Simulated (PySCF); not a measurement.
## Au(pzH)(SMe), C4H7AuN2S: shieldings with and without spin–orbit coupling

Cartesian coordinates in Å; atom numbers follow the order of the lines, from 1:
```xyz
15

Au    0.153   -0.449   -1.176
N     0.142   -0.513    0.917
C    -0.822   -0.823    1.780
C    -0.347   -0.713    3.098
C     0.972   -0.315    2.966
N     1.215   -0.210    1.647
H    -1.805   -1.111    1.414
H    -0.890   -0.898    4.020
H     1.742   -0.104    3.704
H     2.073    0.051    1.176
S     0.220   -0.458   -3.441
C    -0.553    1.123   -3.919
H    -1.596    1.195   -3.580
H    -0.545    1.158   -5.018
H     0.008    1.991   -3.544
```

[PySCF 2.14 with density-fitted X2C routines: GIAO shieldings; PBE0/pcSseg-1 (x2c-TZVPall-2c with s functions decontracted on Au, pcSseg-1 with s functions decontracted on S), isolated molecule, Gaussian nuclear model, structure from PBE0-D3(BJ)/def2-SVP]

Equivalent atoms are averaged.

Isotropic shieldings, SFX2C-1e:
```json
{"atoms": "Au1", "σ (ppm)": "6937"}
{"atoms": "S11", "σ (ppm)": "657.6"}
{"atoms": "N2", "σ (ppm)": "-8.0"}
{"atoms": "N6", "σ (ppm)": "43.0"}
{"atoms": "C3", "σ (ppm)": "38.8"}
{"atoms": "C4", "σ (ppm)": "72.6"}
{"atoms": "C5", "σ (ppm)": "52.7"}
{"atoms": "C12", "σ (ppm)": "168.9"}
{"atoms": "H7", "σ (ppm)": "23.42"}
{"atoms": "H8", "σ (ppm)": "24.59"}
{"atoms": "H9", "σ (ppm)": "23.77"}
{"atoms": "H10", "σ (ppm)": "21.82"}
{"atoms": "H13/H14/H15", "σ (ppm)": "29.29"}
```

Question: What does spin–orbit coupling add to each value?

Answer: 
```tsv
atoms	place against the nearest atom past Zn	spin change	σ, full (ppm)
Au1	itself	+4862	11799
S11	bonded	+21.3	678.9
N2	bonded	-22.9	-30.8
N6	2 bonds away	+0.9	43.9
C3	2 bonds away	+1.0	39.7
C4	3 bonds away	-0.8	71.8
C5	3 bonds away	0.0	52.7
C12	2 bonds away	+3.1	172.1
H7	3 bonds away	-0.09	23.32
H8	4 bonds away	-0.09	24.50
H9	4 bonds away	-0.18	23.60
H10	3 bonds away	-0.11	21.71
H13/H14/H15	3 bonds away	-0.13	29.16
```

Spin change: spin–orbit X2C less spin-free X2C; at a heavy nucleus it also holds the spin-dependent field terms, which shield all compounds of the element alike (a few ppm at F already). Among H and C the largest spin change is at C12 (2 bonds away): shielded by 3.1 ppm, so its chemical shift falls against a spin-free estimate.

Question: How much does spin–orbit coupling lower the total energy, and what happens to the HOMO–LUMO gap?

Answer: With screened-nuclear spin–orbit coupling the energy falls by 512.4 eV, nearly all of it in the cores of the heavy atoms; the gap goes from 4.22 to 4.21 eV.

Cost: of two timed runs behind this (inputs of 15 atoms), the shorter took 2.8 min of wall time and the longer 13 min, on one thread of Arm Neoverse V1. The hosts were shared, so the times are rough.
